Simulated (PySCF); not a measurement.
Isomers of C6H10N2SSi, mass 170.033 u with the commonest isotopes. Method used: PBE0/pcSseg-1 in PySCF (dipole) on a GFN2-xTB geometry, gas phase. One conformer each, none proved a minimum here; rigid rotors.

Problem. Order these by radius of gyration √(Σ m r²/M), smallest first.
A. `[CH2:1]=[CH:2][c:3]1[cH:4][c:5]([S:6][CH2:7][SiH3:8])[n:9][nH:10]1` with C1–C2–C3–C4 -179°, C4–C5–S6–C7 177°, C5–S6–C7–Si8 -76°
B. `[CH2:1]=[CH:2][c:3]1[cH:4][c:5]([S:6][SiH3:7])[n:8][n:9]1[CH3:10]` with C1–C2–C3–C4 0°, C4–C5–S6–Si7 180°
C. `[CH3:1][c:2]1[cH:3][cH:4][c:5]([NH2:6])[c:7]([S:8][SiH3:9])[n:10]1` with C5–C7–S8–Si9 179°
D. `[CH2:1]=[CH:2][CH2:3][c:4]1[cH:5][c:6]([S:7][SiH3:8])[n:9][nH:10]1` with C1–C2–C3–C4 117°, C2–C3–C4–C5 119°, C5–C6–S7–Si8 -179°
E. `[NH2:1][CH2:2][c:3]1[cH:4][cH:5][cH:6][n:7][c:8]1[S:9][SiH3:10]` with H–N1–C2–C3 -66° and 175°, N1–C2–C3–C4 -22°, N7–C8–S9–Si10 0°

Solution. C (2.270 Å), E (2.366 Å), B (2.538 Å), A (2.668 Å), D (2.748 Å).

Problem. Order these by rotational constant B, smallest first.
A. `[CH2:1]=[CH:2][c:3]1[cH:4][c:5]([S:6][SiH2:7][CH3:8])[n:9][nH:10]1` with C1–C2–C3–C4 178°, C4–C5–S6–Si7 -179°, C5–S6–Si7–C8 179°
B. `[CH3:1][c:2]1[cH:3][cH:4][c:5]([NH2:6])[c:7]([S:8][SiH3:9])[n:10]1` with C5–C7–S8–Si9 179°
C. `[CH2:1]=[CH:2][c:3]1[cH:4][c:5]([S:6][CH2:7][SiH3:8])[n:9][nH:10]1` with C1–C2–C3–C4 -179°, C4–C5–S6–C7 177°, C5–S6–C7–Si8 -76°
D. `[CH2:1]=[CH:2][CH2:3][c:4]1[cH:5][c:6]([S:7][SiH3:8])[n:9][nH:10]1` with C1–C2–C3–C4 117°, C2–C3–C4–C5 119°, C5–C6–S7–Si8 -179°
E. `[NH2:1][CH2:2][c:3]1[cH:4][cH:5][cH:6][n:7][c:8]1[S:9][SiH3:10]` with H–N1–C2–C3 -66° and 175°, N1–C2–C3–C4 -22°, N7–C8–S9–Si10 0°
F. `[CH2:1]=[CH:2][c:3]1[cH:4][c:5]([S:6][SiH3:7])[n:8][n:9]1[CH3:10]` with C1–C2–C3–C4 0°, C4–C5–S6–Si7 180°

Solution. A (435.0 MHz), D (445.2 MHz), C (488.3 MHz), F (585.0 MHz), E (778.0 MHz), B (1080 MHz).

Problem. Order these by out-of-plane moment Σ m c² = (Ia + Ib − Ic)/2, largest first.
A. `[CH2:1]=[CH:2][c:3]1[cH:4][c:5]([S:6][CH2:7][SiH3:8])[n:9][nH:10]1` with C1–C2–C3–C4 -179°, C4–C5–S6–C7 177°, C5–S6–C7–Si8 -76°
B. `[CH2:1]=[CH:2][CH2:3][c:4]1[cH:5][c:6]([S:7][SiH3:8])[n:9][nH:10]1` with C1–C2–C3–C4 117°, C2–C3–C4–C5 119°, C5–C6–S7–Si8 -179°
C. `[CH3:1][c:2]1[cH:3][cH:4][c:5]([NH2:6])[c:7]([S:8][SiH3:9])[n:10]1` with C5–C7–S8–Si9 179°
D. `[NH2:1][CH2:2][c:3]1[cH:4][cH:5][cH:6][n:7][c:8]1[S:9][SiH3:10]` with H–N1–C2–C3 -66° and 175°, N1–C2–C3–C4 -22°, N7–C8–S9–Si10 0°
E. `[CH2:1]=[CH:2][c:3]1[cH:4][c:5]([S:6][SiH3:7])[n:8][n:9]1[CH3:10]` with C1–C2–C3–C4 0°, C4–C5–S6–Si7 180°

Solution. A (37.61 u·Å²), B (24.73 u·Å²), D (8.68 u·Å²), C (5.22 u·Å²), E (4.66 u·Å²).

```
                 SMILES  point group  Ia (u·Å²)  Ib (u·Å²)  Ic (u·Å²)      κ  μa (D)  μb (D)  μc (D)
C=CCc1cc(S[SiH3])n[nH]1           C1     173.92    1135.24    1259.71  -0.96    3.82    1.04    0.54
   C=Cc1cc(S[SiH3])nn1C           Cs     235.99     863.96    1090.63  -0.86    3.36    2.35    0.00
      NCc1cccnc1S[SiH3]           C1     310.58     649.60     942.82  -0.56    3.07    1.38    0.65
  Cc1ccc(N)c(S[SiH3])n1            –     412.96     468.06     870.59   0.55    4.34    0.20    0.72
C=Cc1cc(S[SiH2]C)n[nH]1      near Cs     136.86    1161.81    1289.40  -0.97    2.19    1.46    0.02
C=Cc1cc(SC[SiH3])n[nH]1           C1     213.02    1035.06    1172.87  -0.94    2.30    1.07    0.40
```

Time and hardware: 6 timed runs behind this (PBE0/pcSseg-1 NMR shielding; inputs of 20 atoms) took 89 s to 2.2 min of wall time each (median 1.9 min), on one thread of Arm Neoverse N1 or Intel Xeon at 2.5 GHz. The hosts were shared with other jobs.
